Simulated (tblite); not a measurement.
Compound: C₃H₅ClOSi.
Cartesian coordinates in Å at the GFN2-xTB level; atoms count from 1:
```
atom  x, y, z in Å
O1     2.670   -0.782   -0.678
C2     2.190    0.097   -0.037
Cl3    3.252    1.287    0.752
C4     0.783    0.373    0.220
C5    -0.172   -0.413   -0.285
Si6   -2.026   -0.171   -0.027
H7     0.559    1.232    0.833
H8     0.156   -1.253   -0.886
H9    -2.536   -1.379    0.621
H10   -2.629    0.002   -1.349
H11   -2.241    1.008    0.809
```

Level: GFN2-xTB in tblite, geometry and Hessian alike; calculated harmonic values, unscaled, isolated species. Against measured fundamentals such values can be off by several per cent, at times by over 20. Modes of hydrogen on silicon can be 10 to 20 % off. One conformer, not necessarily the lowest.

Harmonic wavenumbers (cm⁻¹): 49.4, 98.8, 114.9, 128.9, 270.2, 330.4, 443.7, 487.4, 537.8, 592.5, 693.0, 765.3, 769.9, 770.7, 775.9, 817.7, 1007.8, 1029.7, 1185.3, 1283.2, 1616.5, 1795.4, 2276.9, 2280.4, 2290.4, 3037.3, 3095.6.

A = 6538, B = 874.1, C = 777.9 MHz; mass 119.980 u (most abundant isotopes); point group Cs, symmetry number 1.

Problem. What is the zero-point energy?

Solution. ½Σν̃ = 14272 cm⁻¹ = 170.74 kJ/mol.

Problem. What is S at 500 K and 1 bar for an ideal gas of classical rigid rotors and harmonic oscillators?

Solution. Translation 179.31, rotation 126.41, vibration 146.92: S = 452.6 J/(mol K).

Problem. And Cp and H(500 K) − H(0)?

Solution. Cp = 163.07 J/(mol K), of which vibrations give 129.82 (their classical limit is 27 R = 224.5); H(500 K) − H(0) = 53.07 kJ/mol without the zero-point energy, 36.44 from vibrations.

Problem. Which modes carry the vibrational entropy at 500 K?

Solution. 49.4 cm⁻¹: 24.54; 98.8 cm⁻¹: 18.80; 114.9 cm⁻¹: 17.55; 128.9 cm⁻¹: 16.61; 270.2 cm⁻¹: 10.61; 330.4 cm⁻¹: 9.04 J/(mol K); the other 21 give 49.76 together.

Problem. What must be added to the electronic energy to get the Gibbs energy at 500 K and 1 bar?

Solution. ZPE + [H(500 K) − H(0)] − T·S = 170.74 + 53.07 − 226.32 = -2.51 kJ/mol.

Hindered rotation and anharmonicity are outside this model. Other conformers, if any are populated, would add a mixing term that is left out.
